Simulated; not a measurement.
Reactions of CH$_{8}$BClSi$_{2}$, SMILES `CB[SiH2][SiH2]Cl`.

Computed with an electronic-structure code on PBE0-D4/def2-TZVP structures; ΔE is electronic, products minus reactants. CCSD(T)/CBS is the MP2 limit (def2-TZVPP, def2-QZVPP) plus CCSD(T) − MP2 in def2-TZVPP, frozen cores. This one scheme is used for every species. DFT in def2-TZVPP. Elements past krypton have def2 core potentials. For Sn outer-core shells are correlated without core-valence functions, which leaves a few kJ/mol of doubt a bond. One conformer a species, not always the lowest. Close contacts that the SMILES don't draw, and that count in the energies: Cl···B 2.28 Å in `B[SiH2][SiH2]Cl`.

```
                                                                                        reaction  HF/CBS(def2) (kcal/mol)  CCSD/CBS(def2) (kcal/mol)  ωB97M-V (kcal/mol)  PBE0-D4 (kcal/mol)
                                     `CB[SiH2][SiH2]Cl` + `C#CCC` → `CBC#CCC` + `[SiH3][SiH2]Cl`                    -20.9                      -16.7               -17.3               -16.5
`CB[SiH2][SiH2]Cl` + `C[O][Sn]([CH3])([F])[SH]` → `C[O][Sn]([CH3])([F])[S]C` + `B[SiH2][SiH2]Cl`                     27.2                       20.5                18.9                18.5
                                     `CB[SiH2][SiH2]Cl` + `CCCF` → `CCC(C)F` + `B[SiH2][SiH2]Cl`                     17.8                       11.8                 9.8                10.2
                                 `CB[SiH2][SiH2]Cl` + `CC(=O)O` → `CC(=O)O[SiH2]Cl` + `CB[SiH3]`                    -24.4                      -19.3               -19.2               -13.9
                                             `CB[SiH2][SiH2]Cl` + CH₄ → `C[SiH2][SiH2]Cl` + `BC`                     -3.5                       -0.3                -0.4                 2.2
                 `CB[SiH2][SiH2]Cl` + `BN[SiH2][SiH3]` → `BN([SiH2][SiH3])[SiH2]Cl` + `CB[SiH3]`                    -13.7                      -11.4               -11.7                -7.4
                                         `CB[SiH2][SiH2]Cl` + CH₃NH₂ → `CBCN` + `[SiH3][SiH2]Cl`                     -5.8                       -3.2                -3.8                -1.6
                             `CB[SiH2][SiH2]Cl` + `CN[SiH3]` → `CN([SiH3])[SiH2]Cl` + `CB[SiH3]`                    -18.2                      -15.7               -15.9               -11.7
```

Task: Give the CCSD(T)/CBS values in the same order. (An estimate is asked.)

Result: the program gave: -16.5, 18.9, 10.4, -18.7, 0.4, -11.2, -2.7, -15.5 kcal/mol.

Largest T1 diagnostic: 0.015, for `CC(=O)O`.

Wall-clock times of runs on species here (5 to 16 atoms): PBE0-D4/def2-TZVPP single point (21 runs), 0.25 to 17 s each on 2 to 4 threads, plus one NVIDIA H100 GPU for 3 of the runs; B97M-V/def2-TZVPP single point (17 runs), 1 to 18 s each on 2 to 4 threads, plus one NVIDIA H100 GPU for one of the runs; PBE0-D4/def2-TZVP relaxation (21 runs), 0.85 s to 1.9 min each on 2 to 4 threads, plus one NVIDIA H100 GPU for 3 of the runs; PBE0-D4/def2-TZVP vibrational analysis (17 runs), 1.7 s to 7.8 min each on 2 to 4 threads, plus one NVIDIA H100 GPU for one of the runs. They ran on various AMD EPYC, Arm Neoverse and Intel Xeon processors (where recorded). Some hosts and some GPUs were shared, so the times are rough. The program was a development build.
